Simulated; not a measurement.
The numbers below are computed, except where a source is named.
All-electron atom: Ru4+ in [Kr] 4d4.

Level of theory: non-relativistic Kohn-Sham, PBE, spin-unpolarised, spherical densities, point nucleus; relativity is left out, which matters for an element this heavy (a radial shooting solver on a logarithmic mesh with Libxc functionals).

Energy parts (eV):
| part | energy |
|---|---|
| total | -120803.421 |
| kinetic | 120751.712 |
| electron-nucleus | -285541.080 |
| Hartree | 47498.450 |
| exchange-correlation | -3512.503 |

Orbitals (lengths in bohr, moments of r in powers of bohr):
| orbital | occ. | eigenvalue (eV) | <r> | <r^4> |
|---|---|---|---|---|
| 1s | 2 | -21384.58 | 0.03463 | 6.523e-06 |
| 2s | 2 | -3064.168 | 0.1509 | 0.001221 |
| 2p | 6 | -2838.892 | 0.1291 | 0.0008136 |
| 3s | 2 | -580.8299 | 0.4147 | 0.05940 |
| 3p | 6 | -492.4715 | 0.4082 | 0.06045 |
| 3d | 10 | -330.0130 | 0.3833 | 0.05860 |
| 4s | 2 | -122.2308 | 1.030 | 2.125 |
| 4p | 6 | -95.3538 | 1.105 | 2.956 |
| 4d | 4 | -52.4529 | 1.359 | 7.822 |
| 4f | 0 | -18.4744 | 2.844 | 155.0 |
| 5s | 0 | -38.3786 | 2.418 | 59.88 |
| 5p | 0 | -31.3627 | 2.701 | 94.01 |

The highest occupied level is 4d at -52.453 eV. For comparison, the ionisation energy in NIST's Atomic Spectra Database is 59 eV (theoretical). In exact Kohn-Sham theory the highest level is minus the ionisation energy, but local and semilocal functionals leave it too shallow, through self-interaction and a potential that decays too fast; potentials with the right tail come closer.

Beside tabulated values, note that spin-unpolarised runs miss the spin-polarisation part of the exchange energy of open shells.

Cost: the run behind this took 0.11 s of wall time on one thread (processor not recorded).
